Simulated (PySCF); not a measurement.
Molfile (atoms numbered from 1):
```
C5H12GaN
     RDKit          3D

 19 18  0  0  0  0  0  0  0  0999 V2000
   -3.5505    1.0752   -0.5787 C   0  0  0  0  0  0  0  0  0  0  0  0
   -2.5519    0.0985   -0.1983 C   0  0  0  0  0  0  0  0  0  0  0  0
   -1.7569   -0.6788    0.1028 N   0  0  0  0  0  0  0  0  0  0  0  0
   -0.1827   -2.0559    0.6194 Ga  0  0  0  0  0  4  0  0  0  0  0  0
    1.2855   -0.7194    0.8038 C   0  0  0  0  0  0  0  0  0  0  0  0
    1.6084    0.0713   -0.4605 C   0  0  0  0  0  0  0  0  0  0  0  0
    2.7350    1.0821   -0.2877 C   0  0  0  0  0  0  0  0  0  0  0  0
   -3.0595    1.9612   -1.0057 H   0  0  0  0  0  0  0  0  0  0  0  0
   -4.2278    0.6425   -1.3288 H   0  0  0  0  0  0  0  0  0  0  0  0
   -4.1338    1.3753    0.3034 H   0  0  0  0  0  0  0  0  0  0  0  0
   -0.8368   -2.6640    1.9257 H   0  0  0  0  0  0  0  0  0  0  0  0
   -0.2284   -2.9182   -0.7116 H   0  0  0  0  0  0  0  0  0  0  0  0
    1.0418   -0.0311    1.6336 H   0  0  0  0  0  0  0  0  0  0  0  0
    2.1856   -1.2700    1.1365 H   0  0  0  0  0  0  0  0  0  0  0  0
    0.7033    0.6001   -0.8135 H   0  0  0  0  0  0  0  0  0  0  0  0
    1.8682   -0.6271   -1.2762 H   0  0  0  0  0  0  0  0  0  0  0  0
    2.9444    1.6348   -1.2181 H   0  0  0  0  0  0  0  0  0  0  0  0
    3.6682    0.5828    0.0214 H   0  0  0  0  0  0  0  0  0  0  0  0
    2.4893    1.8207    0.4933 H   0  0  0  0  0  0  0  0  0  0  0  0
  1  2  1  0
  2  3  3  0
  3  4  1  0
  4  5  1  0
  5  6  1  0
  6  7  1  0
  1  8  1  0
  1  9  1  0
  1 10  1  0
  4 11  1  0
  4 12  1  0
  5 13  1  0
  5 14  1  0
  6 15  1  0
  6 16  1  0
  7 17  1  0
  7 18  1  0
  7 19  1  0
M  CHG  2   3   1   4  -1
M  END
```

Geometry: PBE0-D3(BJ)/def2-SVP; GIAO shifts from PySCF 2.14.0 with density-fitted response routines, gas phase, non-relativistic, averaged over equivalent atoms.

At PBE0/pcSseg-1 (203 basis functions, 65 s wall time on 1 thread of an Arm Neoverse N1, shared host):
| atoms | δ (ppm) |
| --- | --- |
| C2 | 125.0 |
| C6 | 25.0 |
| C7 | 22.4 |
| C5 | 16.0 |
| C1 | 1.4 |
| N3 | 257.2 |
| Ga4 | 249.7 |
| H11/H12 | 4.32 |
| H8/H9/H10 | 2.12 |
| H15/H16 | 1.33 |
| H17/H18/H19 | 1.01 |
| H13/H14 | 0.18 |

References, each an isolated molecule treated in the same way: TMS for $^{13}$C (σref 184.41), $^{1}$H (σref 31.27); $^{15}$N (σref 265.67) vs NH3; GaH4- for $^{71}$Ga (σref 1710.18).

Problem. Predict the values at wB97X-D/pcSseg-1 on the same geometry.

Solution. 
| atoms | δ at wB97X-D/pcSseg-1 | change |
| --- | --- | --- |
| C2 | 126.0 | +1.0 |
| C6 | 24.2 | -0.8 |
| C7 | 22.4 | +0.0 |
| C5 | 14.7 | -1.3 |
| C1 | 2.0 | +0.6 |
| N3 | 255.1 | -2.1 |
| Ga4 | 260.2 | +10.5 |
| H11/H12 | 4.29 | -0.03 |
| H8/H9/H10 | 2.10 | -0.02 |
| H15/H16 | 1.27 | -0.06 |
| H17/H18/H19 | 1.01 | +0.00 |
| H13/H14 | 0.12 | -0.06 |

Scale: $^{13}$C (σref 184.54) and $^{1}$H (σref 31.38) vs TMS; $^{15}$N (σref 263.98) vs NH3; $^{71}$Ga (σref 1714.23) vs GaH4- (reference shieldings calculated alike).

The largest change is at Ga4 (Ga bonded to C, N, 2 H). Cost: 203 basis functions, 81 s wall time on 1 thread of an Arm Neoverse N1, shared host. The order of the carbon signals is the same at both levels.

Relativistic effects, spin–orbit coupling among them, are left out; they matter for Ga and for the light atoms bonded to it. Experimental scales use liquid or dissolved standards, which lie at an offset from isolated NH3 (liquid NH3: subtract about 20 ppm). Unscaled 15N shifts of sp2 nitrogen come out 20 to 40 ppm too high even then.
